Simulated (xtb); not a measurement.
xtb input:

```bash
xtb mol.xyz --gfn 2 --sp --chrg 1 --uhf 1
```
mol.xyz:
```
2

Bi    -0.00000000    -0.00000000    -0.41843494
Cl     0.00000000     0.00000000     2.04294704
```

Q: Which total energy does the run end on?

A: -6.44454 Eh (GFN2-xTB).
